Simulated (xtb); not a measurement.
xtb input (GFN2-xTB):

```bash
xtb mol.xyz --gfn 2 --ohess tight --chrg 0 --uhf 0
```
mol.xyz:
```
4

Si     1.21212358     0.01013876    -0.02696634
Si    -1.22919671    -0.00580836     0.03575221
O      0.00134853     1.17981739    -0.03054882
O     -0.00976399    -1.22292678     0.02858203
```

Output:

```
           -------------------------------------------------
          |                Calculation Setup                |
           -------------------------------------------------

           -------------------------------------------------
          |                 G F N 2 - x T B                 |
           -------------------------------------------------

        Reference                      10.1021/acs.jctc.8b01176
      * Hamiltonian:
        H0-scaling (s, p, d)           1.850000    2.230000    2.230000
        zeta-weighting                 0.500000
      * Dispersion:
        s8                             2.700000
        a1                             0.520000
        a2                             5.000000
        s9                             5.000000
      * Repulsion:
        kExp                           1.500000    1.000000
        rExp                           1.000000
      * Coulomb:
        alpha                          2.000000
        third order                    shell-resolved
        anisotropic                    true
        a3                             3.000000
        a5                             4.000000
        cn-shift                       1.200000
        cn-exp                         4.000000
        max-rad                        5.000000

          ...................................................
          :                      SETUP                      :
          :.................................................:
          :  # basis functions                  28          :
          :  # atomic orbitals                  26          :
          :  # shells                           10          :
          :  # electrons                        20          :
          :  max. iterations                   250          :
          :  Hamiltonian                  GFN2-xTB          :
          :  restarted?                      false          :
          :  GBSA solvation                  false          :
          :  PC potential                    false          :
          :  electronic temp.          300.0000000     K    :
          :  accuracy                    1.0000000          :
          :  -> integral cutoff          0.2500000E+02      :
          :  -> integral neglect         0.1000000E-07      :
          :  -> SCF convergence          0.1000000E-05 Eh   :
          :  -> wf. convergence          0.1000000E-03 e    :
          :  Broyden damping             0.4000000          :
          :  net charge                          0          :
          :  unpaired electrons                  0          :
          ...................................................

 iter      E             dE          RMSdq      gap      omega  full diag
   1    -11.6280644 -0.116281E+02  0.123E+01    3.39       0.0  T
   2    -11.6719810 -0.439166E-01  0.734E+00    2.96       1.0  T
   3    -11.6762024 -0.422145E-02  0.416E+00    2.71       1.0  T
   4    -11.6760588  0.143629E-03  0.123E+00    2.82       1.0  T
   5    -11.6758638  0.195065E-03  0.112E+00    2.71       1.0  T
   6    -11.6757645  0.992624E-04  0.943E-01    2.90       1.0  T
[...]
     1  14 Si   2.248 --     3 O    1.071     4 O    1.069     2 Si   0.108
     2  14 Si   2.248 --     4 O    1.071     3 O    1.069     1 Si   0.108
     3   8 O    2.222 --     1 Si   1.071     2 Si   1.069
     4   8 O    2.221 --     2 Si   1.071     1 Si   1.069
 ---------------------------------------------------------------------------

Topologies differ in total number of bonds
Writing topology from bond orders to xtbtopo.mol

molecular dipole:
                 x           y           z       tot (Debye)
 q only:       -0.000       0.000      -0.001
   full:       -0.000       0.001      -0.000       0.002
molecular quadrupole (traceless):
                xx          xy          yy          xz          yz          zz
 q only:        8.399       0.020      -7.910      -0.227       0.181      -0.488
  q+dip:        2.452       0.011      -5.470       0.014       0.208       3.018
   full:        0.157       0.016      -5.206       0.125       0.251       5.049

           -------------------------------------------------
          |                Geometry Summary                 |
           -------------------------------------------------

      molecular mass/u    :       88.1698073
   center of mass at/Å    :       -0.0063746      -0.0096768       0.0016636
  moments of inertia/u·Å² :        0.4180803E+02   0.8791316E+02   0.1297212E+03
rotational constants/cm⁻¹ :        0.4032152E+00   0.1917532E+00   0.1299528E+00

           -------------------------------------------------
          |               Frequency Printout                |
           -------------------------------------------------
 projected vibrational frequencies (cm⁻¹)
eigval :       -0.00    -0.00    -0.00     0.00     0.00     0.00
eigval :      222.44   321.03   497.64   665.74   764.84   825.62
 reduced masses (amu)
   1: 23.86   2: 23.72   3: 25.10   4: 26.76   5: 22.21   6: 17.72   7: 20.39   8: 19.89
   9: 25.02  10: 20.39  11: 20.39  12: 19.06
 IR intensities (km·mol⁻¹)
   1:  0.00   2:  0.00   3:  0.00   4:  0.00   5:  0.00   6:  0.00   7:  7.53   8:  0.00
   9:  0.00  10:235.40  11:415.71  12:  0.00
 Raman intensities (Ä⁴*amu⁻¹)
   1:  0.00   2:  0.00   3:  0.00   4:  0.00   5:  0.00   6:  0.00   7:  0.00   8:  0.00
   9:  0.00  10:  0.00  11:  0.00  12:  0.00
 output can be read by thermo (or use thermo option).
 writing <g98.out> molden fake output.
 recommended (thermochemical) frequency scaling factor: 1.0
           -------------------------------------------------
          |             Thermodynamic Functions             |
           -------------------------------------------------

d2h symmetry found (for desy threshold:  0.10E+00) used in thermo

          ...................................................
          :                      SETUP                      :
          :.................................................:
          :  # frequencies                           6      :
          :  # imaginary freq.                       0      :
          :  linear?                             false      :
Note: The following floating-point exceptions are signalling: IEEE_DENORMAL
normal termination of xtb
          :  only rotor calc.                    false      :
          :  symmetry                              d2h      :
          :  rotational number                       4      :
          :  scaling factor                  1.0000000      :
          :  rotor cutoff                   50.0000000 cm⁻¹ :
          :  imag. cutoff                  -20.0000000 cm⁻¹ :
          :.................................................:

    mode    ω/cm⁻¹     T·S(HO)/kcal·mol⁻¹    T·S(FR)/kcal·mol⁻¹   T·S(vib)
   ------------------------------------------------------------------------
       1    222.44    -0.57816 ( 99.75%)    -0.61411 (  0.25%)    -0.57825
   ------------------------------------------------------------------------

   temp. (K)  partition function   enthalpy   heat capacity  entropy
                                   cal/mol     cal/K/mol   cal/K/mol   J/K/mol
 298.15  VIB   2.31                  900.172      6.909      4.684
         ROT  0.132E+05              888.752      2.981     21.834
         INT  0.305E+05             1788.925      9.890     26.518
         TR   0.801E+27             1481.254      4.968     39.325
         TOT                        3270.1784    14.8583    65.8424   275.4845

       T/K    H(0)-H(T)+PV         H(T)/Eh          T*S/Eh         G(T)/Eh
   ------------------------------------------------------------------------
    298.15    0.521136E-02    0.127232E-01    0.312838E-01   -0.185606E-01
   ------------------------------------------------------------------------

         :::::::::::::::::::::::::::::::::::::::::::::::::::::
         ::                  THERMODYNAMIC                  ::
         :::::::::::::::::::::::::::::::::::::::::::::::::::::
         :: total free energy         -11.671217043630 Eh   ::
         ::.................................................::
         :: total energy              -11.652656405999 Eh   ::
         :: zero point energy           0.007511838128 Eh   ::
         :: G(RRHO) w/o ZPVE           -0.026072475759 Eh   ::
         :: G(RRHO) contrib.           -0.018560637631 Eh   ::
         :::::::::::::::::::::::::::::::::::::::::::::::::::::

optimized geometry written to: xtbopt.xyz

           -------------------------------------------------
          | TOTAL ENERGY              -11.652656405999 Eh   |
          | TOTAL ENTHALPY            -11.639933206812 Eh   |
          | TOTAL FREE ENERGY         -11.671217043630 Eh   |
          | GRADIENT NORM               0.000133910220 Eh/α |
          | HOMO-LUMO GAP               2.805811043992 eV   |
           -------------------------------------------------

------------------------------------------------------------------------
------------------------------------------------------------------------
 total:
 SCF:
 ANC optimizer:
 analytical hessian:
```
